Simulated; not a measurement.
The numbers below are computed, except where a source is named.
All-electron atom: the mendelevium ion Md2+ in [Rn] 5f11.75 6d1.25 (fractional occupations, a model configuration). Code: a radial shooting solver on a logarithmic mesh with Libxc functionals. Model: scalar-relativistic Kohn-Sham, r2SCAN, spin-unpolarised, spherical densities, finite nucleus; meta-GGA in the generalised Kohn-Sham scheme; Fermi nuclear charge, rms radius 5.89 fm (estimated from 0.836 A^(1/3) + 0.57 fm).

Unscreened Slater integrals over Kohn-Sham orbitals (eV).

integral,value
"F0(6d,6d)",10.040
"F2(6d,6d)",5.2493
"F4(6d,6d)",3.4585
"F0(6d,5f)",12.654
"F2(6d,5f)",3.7256
"F4(6d,5f)",1.8878
"G1(6d,5f)",1.8573
"G3(6d,5f)",1.4290
"G5(6d,5f)",1.0858
"F0(6d,6p)",11.929
"F2(6d,6p)",5.4746
"G1(6d,6p)",5.8767
"G3(6d,6p)",3.6631
"F0(6d,6s)",12.447
"G2(6d,6s)",2.6869
"F0(5f,5f)",24.076
"F2(5f,5f)",11.921
"F4(5f,5f)",7.7876
"F6(5f,5f)",5.7218
"F0(5f,6p)",18.325
"F2(5f,6p)",7.8079
"G2(5f,6p)",4.8142
"G4(5f,6p)",3.5878
"F0(5f,6s)",21.470
"G3(5f,6s)",6.4073
"F0(6p,6p)",15.978
"F2(6p,6p)",8.7307
"F0(6p,6s)",17.579
"G1(6p,6s)",10.691
"F0(6s,6s)",20.048

Derived for the open shells (J is the average intra-shell exchange parameter used in DFT+U). 5f: F4/F2 = 0.653, F6/F2 = 0.480, J = (286 F2 + 195 F4 + 250 F6)/6435 = 0.9881 eV. 6d: Racah B = F2/49 - 5 F4/441 = 0.06792 eV, C = 35 F4/441 = 0.2745 eV, C/B = 4.04, F4/F2 = 0.659, J = (F2 + F4)/14 = 0.6220 eV.

Time and hardware: the calculation behind this took 0.13 s (wall time) on one thread (processor not recorded).
